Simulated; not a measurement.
Reactions of C4H10Si (`CC[Si]CC`).

Computed with an electronic-structure code on PBE0-D4/def2-TZVP structures; ΔE is electronic, products minus reactants. CCSD(T)/CBS adds triple-zeta CCSD(T) − MP2 to the extrapolated MP2 energy (def2 sets, frozen cores). This one scheme is used for every species. DFT in def2-TZVPP. B3LYP here is the variant with VWN-RPA as its local correlation; programs differ in this. def2 core potentials past Kr. For In outer-core shells are correlated without core-valence functions, which leaves a few kJ/mol of doubt a bond. Each species was taken in one conformer, which may not be the lowest. Close contacts that the SMILES don't draw, and that count in the energies: H···Al 1.99 Å in `F[B]1[CH2][AlH]1`; H···Al 1.95 Å in `CC[B]1[CH2][AlH]1`.

```
                                                               reaction  r2SCAN-D4 (kcal/mol)  HF/CBS(def2) (kcal/mol)  B3LYP-D4 (kcal/mol)  CCSD/CBS(def2) (kcal/mol)
        `CC[Si]CC` + `C#[C][AlH][CH3]` → `CC[Si]C` + `C#[C][AlH][CH2]C`                   0.8                     -0.2                  0.8                        0.8
        `CC[Si]CC` + `O[SiH2]N[SiH3]` → `CN([SiH3])[SiH2]O` + `CC[Si]C`                   6.7                      6.9                  6.1                        7.2
      `CC[Si]CC` + `F[B]1[CH2][AlH]1` → `CC[Si]F` + `CC[B]1[CH2][AlH]1`                 -19.3                    -20.3                -19.4                      -20.7
                          `CC[Si]CC` + `O=COCO` → `COCOC=O` + `CC[Si]C`                   8.9                      5.6                  8.4                        9.7
`CC[Si]CC` + `[Cl][In]([Cl])[Cl]` → `CC[Si]Cl` + `C[CH2][In]([Cl])[Cl]`                 -10.9                     -6.4                -11.1                      -10.0
                        `CC[Si]CC` + `CCC(C)F` → `CC[Si]F` + `CCC(C)CC`                 -46.5                    -48.1                -47.2                      -49.3
                                           `CC[Si]CC` → `C=C([SiH3])CC`                 -19.1                    -23.7                -18.3                      -17.6
                                 `CC[Si]CC` + CH₃SH → `CC[Si]SC` + `CC`                 -33.5                    -29.7                -32.5                      -30.2
                                    `CC[Si]CC` + `N[Si]N` → 2 `CC[Si]N`                  -7.8                     -5.6                 -7.4                       -6.6
                            `CC[Si]CC` + `O=CCO` → `COCC=O` + `CC[Si]C`                   9.9                      5.9                  9.0                        9.9
```

(1) Give the CCSD(T)/CBS values in the same order. (Best estimate.)

Largest T1 diagnostic: 0.015, for `O=COCO`.

Results:

(1) Computed: 1.0, 7.1, -20.6, 10.1, -10.4, -49.1, -17.9, -31.1, -6.9, 10.3 kcal/mol.

Wall-clock times of runs on species here (4 to 20 atoms): PBE0-D4/def2-TZVPP single point (24 runs), 0.35 to 12 s each on 2 to 4 threads, plus one NVIDIA H100 GPU for 2 of the runs; B3LYP-D4/def2-TZVPP single point (24 runs), 0.5 to 21 s each on 2 to 4 threads, plus one NVIDIA H100 GPU for 2 of the runs; PBE0-D4/def2-TZVP relaxation (24 runs), 2.7 s to 1.9 min each on 2 to 4 threads, plus one NVIDIA H100 GPU for 3 of the runs; PBE0-D4/def2-TZVP vibrational analysis (19 runs), 7.5 s to 4.3 min each on 2 to 4 threads, plus one NVIDIA H100 GPU for one of the runs. They ran on various AMD EPYC, Arm Neoverse and Intel Xeon processors (where recorded). Some hosts and some GPUs were shared with other jobs. The program was a development build.
